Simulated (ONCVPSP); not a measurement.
# Scattering properties, ONCV potential for Lu

- Element: lutetium (Lu)
- Generator: ONCVPSP 4.0.1
- Type: optimised norm-conserving Vanderbilt (ONCV)
- Functional: revPBE
- Relativity: scalar-relativistic
- Frozen core: [Kr] 4d10
- Valence charge: 25
- Reference configuration: 4f14 5s2 5p6 5d1 6s2
- Partial waves: 5s+6s: rc 1.70 bohr, ncon 4, nbas 7, qcut 8.7 1/bohr, 2 projectors; 5p: rc 1.50 bohr, ncon 5, nbas 10, qcut 5.5 1/bohr, 2 projectors, debl 0.3 Ha; 5d: rc 2.40 bohr, ncon 5, nbas 9, qcut 3.8 1/bohr, 2 projectors, debl 1.8 Ha; 4f: rc 0.85 bohr, ncon 5, nbas 9, qcut 18.6 1/bohr, 2 projectors, debl 3.8 Ha
- Local potential: polynomial inside 0.80 bohr (lpopt 5, dvloc0 -1 Ha)
- Core correction: Teter function fitted to the true core (icmod 2), fcfact 0.6

In the p channel the program set the typed energies aside and used -1.164, 0.250 Ha.

The phase is arctan(r·R′/R) of the radial function R(r), unwrapped; energies in Ha, scanned from -4 to 5 Ha. A pole is an energy at which the radial function vanishes at the test radius. The pseudo phase is shifted by a multiple of π to meet the all-electron one at the reference energy, and phase errors are pseudo minus all-electron; the curves can meet again beyond the range given. Levels narrower than the energy grid can be missing from the lists of poles.

```json
{"channel": "s", "radius (bohr)": "1.72", "reference energy (Ha)": "-0.17", "poles, all-electron": "-1.58", "poles, pseudo": "-1.58", "unbroken range about the reference energy with phases within 0.05 rad": "the whole range", "phase error 1 Ha above the reference energy (rad)": "-0.000"}
{"channel": "p", "radius (bohr)": "1.52", "reference energy (Ha)": "-1.16", "poles, all-electron": "1.00", "poles, pseudo": "1.00", "unbroken range about the reference energy with phases within 0.05 rad": "the whole range", "phase error 1 Ha above the reference energy (rad)": "-0.000"}
{"channel": "d", "radius (bohr)": "2.44", "reference energy (Ha)": "-0.06", "poles, all-electron": "0.58, 4.59", "poles, pseudo": "0.58, 4.66", "unbroken range about the reference energy with phases within 0.05 rad": "the whole range", "phase error 1 Ha above the reference energy (rad)": "+0.000"}
{"channel": "f", "radius (bohr)": "0.87", "reference energy (Ha)": "-0.35", "poles, all-electron": "2.14", "poles, pseudo": "2.14", "unbroken range about the reference energy with phases within 0.05 rad": "the whole range", "phase error 1 Ha above the reference energy (rad)": "+0.000"}
```

Note: ghosts flagged at negative energy: s at -456.1 eV; GHOST(+) flagged for p at 38.3 eV, d at 63.4 eV. A true bound ghost makes a file unfit for plane-wave use.

Phases in the f channel:

```tsv
E (Ha)	all-electron	pseudo
-3.98	0.756	0.756
-3.50	0.623	0.623
-3.02	0.438	0.438
-2.54	0.180	0.180
-2.06	-0.149	-0.149
-1.58	-0.500	-0.500
-1.10	-0.802	-0.802
-0.62	-1.029	-1.029
-0.14	-1.192	-1.192
0.34	-1.312	-1.312
0.82	-1.402	-1.402
1.30	-1.474	-1.474
1.78	-1.532	-1.532
2.26	-1.583	-1.583
2.74	-1.627	-1.627
3.22	-1.668	-1.668
3.70	-1.706	-1.706
4.18	-1.744	-1.744
4.66	-1.781	-1.781
```

Time and hardware: the ONCVPSP run behind this took 5.9 s of wall time on one thread (processor not recorded).
